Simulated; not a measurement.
Program: an electronic-structure code. Geometries: PBE0-D4/def2-TZVP. ΔE: electronic, gas phase. CCSD(T)/CBS is the MP2 limit (def2-TZVPP, def2-QZVPP) plus CCSD(T) − MP2 in def2-TZVPP, frozen cores. DFT in def2-TZVPP. B3LYP here is the variant with VWN-RPA as its local correlation; programs differ in this. HSE06 is defined as in plane-wave codes. One conformer a species, not always the lowest.

Consider the isomerisation: `O=C(CC(=O)C(F)(F)F)c1ccccc1` → `O=C(/C=C(\O)c1ccccc1)C(F)(F)F`.

```csv
level,ΔE (kJ/mol),difference from CCSD(T)/CBS
LDA (SPW92),0.8,-31.3
revPBE-D4,20.9,-11.2
BLYP-D4,20.3,-11.8
r2SCAN-D4,18.9,-13.2
B97M-V,22.2,-9.9
PBE0-D4,21.8,-10.3
B3LYP-D4,23.3,-8.8
r2SCANh-D4,20.4,-11.7
r2SCAN0-D4,22.4,-9.7
HSE06-D4,21.0,-11.1
BHLYP-D4,29.6,-2.5
CAM-B3LYP-D4,28.9,-3.2
B2PLYP,29.0,-3.1
PBE-QIDH,28.9,-3.2
PBE,17.6,-14.5
revPBE,23.4,-8.7
BLYP,22.1,-10.0
r2SCAN,19.1,-13.0
PBE0,22.5,-9.6
B3LYP,24.7,-7.4
r2SCANh,20.6,-11.5
r2SCAN0,22.7,-9.4
HSE06,21.7,-10.4
BHLYP,30.6,-1.5
CAM-B3LYP,29.6,-2.5
LC-ωPBE,39.5,7.4
RPA@PBE/def2-TZVPP,40.3,8.2
MP2/def2-SVP,42.9,10.8
CCSD/def2-SVP,50.2,18.1
CCSD(T)/def2-SVP,47.4,15.3
HF/def2-TZVPP,49.7,17.6
MP2/def2-TZVPP,30.7,-1.4
CCSD/def2-TZVPP,39.5,7.4
CCSD(T)/def2-TZVPP,35.5,3.4
HF/def2-QZVPP,49.9,17.8
MP2/def2-QZVPP,28.8,-3.3
SCS-MP2/def2-QZVPP,36.6,4.5
HF/CBS(def2),49.9,17.8
MP2/CBS(def2),27.3,-4.8
CCSD/CBS(def2),36.1,4.0
CCSD(T)/CBS,32.1,0
```

Largest T1 diagnostic among the species: 0.013.

In def2-TZVPP, CCSD(T) changes the Hartree–Fock value by −14.2 kJ/mol (the triples alone add −4.0 kJ/mol) and MP2 changes it by −19.0 kJ/mol. From BLYP to BHLYP (50 % exact exchange), in def2-TZVPP and without D4, ΔE moves by +8.6 kJ/mol.

CCSD(T)/CBS has its own doubt, a few kJ/mol and more with outer-core shells, so smaller differences from it don't rank the levels.

Wall times of runs on species here (22 atoms): PBE0-D4/def2-TZVPP single point (2 runs), 2.2 to 2.4 s each; BLYP-D4/def2-TZVPP single point (2 runs), 2.3 to 2.8 s each; LC-wPBE/def2-TZVPP single point (2 runs), 2.7 to 3 s each; r2SCAN-D4/def2-TZVPP single point (2 runs), 2.8 to 3.2 s each; CCSD(T)/def2-SVP single point (2 runs), 5.5 to 6 s each; CCSD(T)/def2-TZVPP single point (2 runs), 80 to 82 s each. They ran on one NVIDIA H100 GPU, with 11 threads of AMD EPYC 7R13. The hosts were shared, and the program was a development build.
